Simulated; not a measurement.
The numbers below are computed, except where a source is named.
All-electron atom: Fm in [Hg] 5f12 6p5 7s2 6d1 (not the ground configuration). Level of theory: scalar-relativistic Kohn-Sham, Wu-Cohen GGA, spin-unpolarised, spherical densities, finite nucleus; Fermi nuclear charge, rms radius 5.89 fm (estimated from 0.836 A^(1/3) + 0.57 fm) (a radial shooting solver on a logarithmic mesh with Libxc functionals).

Unscreened Slater integrals over Kohn-Sham orbitals (cm^-1). Empty in this configuration: 7p.

\begin{tabular}{lr}
integral & value \\ \hline
F0(6d,6d) & 62506 \\
F2(6d,6d) & 30510 \\
F4(6d,6d) & 19474 \\
F0(6d,7s) & 57683 \\
G2(6d,7s) & 24710 \\
F0(6d,5f) & 82917 \\
F2(6d,5f) & 21520 \\
F4(6d,5f) & 10549 \\
G1(6d,5f) & 11401 \\
G3(6d,5f) & 8278.5 \\
G5(6d,5f) & 6155.9 \\
F0(6d,6p) & 79529 \\
F2(6d,6p) & 32123 \\
G1(6d,6p) & 32314 \\
G3(6d,6p) & 19888 \\
F0(6d,7p) & 41168 \\
F2(6d,7p) & 15624 \\
G1(6d,7p) & 13587 \\
G3(6d,7p) & 8901.7 \\
F0(7s,7s) & 54943 \\
F0(7s,5f) & 70192 \\
G3(7s,5f) & 3496.9 \\
F0(7s,6p) & 68060 \\
G1(7s,6p) & 6727.2 \\
F0(7s,7p) & 40575 \\
G1(7s,7p) & 19587 \\
F0(5f,5f) & 182860 \\
F2(5f,5f) & 89672 \\
F4(5f,5f) & 58286 \\
F6(5f,5f) & 42717 \\
F0(5f,6p) & 141710 \\
F2(5f,6p) & 60954 \\
G2(5f,6p) & 39262 \\
G4(5f,6p) & 28888 \\
F0(5f,7p) & 45151 \\
F2(5f,7p) & 5134.6 \\
G2(5f,7p) & 1222.6 \\
G4(5f,7p) & 1070.2 \\
F0(6p,6p) & 124430 \\
F2(6p,6p) & 67729 \\
F0(6p,7p) & 44412 \\
F2(6p,7p) & 7788.6 \\
G0(6p,7p) & 1225.2 \\
G2(6p,7p) & 1646.1 \\
F0(7p,7p) & 34055 \\
F2(7p,7p) & 17807 \\
\end{tabular}

Derived for the open shells (J is the average intra-shell exchange parameter used in DFT+U). 5f: F4/F2 = 0.650, F6/F2 = 0.476, J = (286 F2 + 195 F4 + 250 F6)/6435 = 7411 cm^-1. 6p: J = F2/5 = 13550 cm^-1. 6d: Racah B = F2/49 - 5 F4/441 = 401.9 cm^-1, C = 35 F4/441 = 1546 cm^-1, C/B = 3.85, F4/F2 = 0.638, J = (F2 + F4)/14 = 3570 cm^-1.

The run behind this needed 0.17 s of wall time on one thread (processor not recorded).
